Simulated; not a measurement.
Eu LVII, 7 electrons, occupied as [He] 2s2 2p3 (the NIST ground configuration). All-electron calculation, scalar-relativistic Kohn-Sham, BLYP, spin-polarised, spherical densities, finite nucleus; open shells are filled with parallel spins first (spin-orbit coupling, left out, can overturn this in heavy ions); Fermi nuclear charge, rms radius 5.1115 fm. Program: a radial shooting solver on a logarithmic mesh with Libxc functionals.

Radial electron density D(r) = 4 pi r^2 rho(r):

r (bohr),D(r) (e/bohr),spin D(r)
0.002064,12.02,0.00223
0.002481,15.81,0.00543
0.003006,20.79,0.0122
0.003642,26.97,0.0259
0.004378,34.05,0.0513
0.005305,42.56,0.102
0.006428,51.89,0.198
0.007788,61.38,0.376
0.009362,69.70,0.683
0.01134,76.29,1.25
0.01374,79.36,2.22
0.01652,78.06,3.74
0.02002,72.19,6.24
0.02426,63.16,9.95
0.02939,53.97,15.1
0.03533,48.38,21.1
0.0428,48.26,27.8
0.05186,53.15,33.4
0.06234,58.32,35.8
0.07554,58.32,33.6
0.09153,49.40,26.8
0.1109,33.80,17.5
0.1333,18.45,9.24
0.1615,7.264,3.58
0.1957,1.985,0.975
0.2352,0.3800,0.189
0.285,0.04075,0.0206

D(r) has 2 maxima, at r = 0.0143, 0.0686 bohr, and minima at 0.0389 bohr, inside which lie 2.21 electrons.

The run behind this needed 0.1 s on one thread (processor not recorded).
